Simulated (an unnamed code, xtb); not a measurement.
Molecule: sum formula SOF (charge 0, doublet). It need not be the lowest isomer of its formula. SMILES: O=[S]F

Atoms: O1, S2, F3. Bonds: O1-S2, S2-F3.

Optimised bond lengths (Å) and angles (degrees) at several levels: GFN-FF with xtb; GFN1-xTB with xtb; PBE0/def2-TZVP with the unnamed code.

```
coordinate  GFN-FF  GFN1-xTB  PBE0/def2-TZVP
----------  ------  --------  --------------
O1-S2        1.482     1.455      (withheld)
S2-F3        1.520     1.619      (withheld)
O1-S2-F3     100.1     108.7      (withheld)
```

Fill in the missing entries.


- O1-S2, PBE0/def2-TZVP: 1.450
- S2-F3, PBE0/def2-TZVP: 1.604
- O1-S2-F3, PBE0/def2-TZVP: 108.1
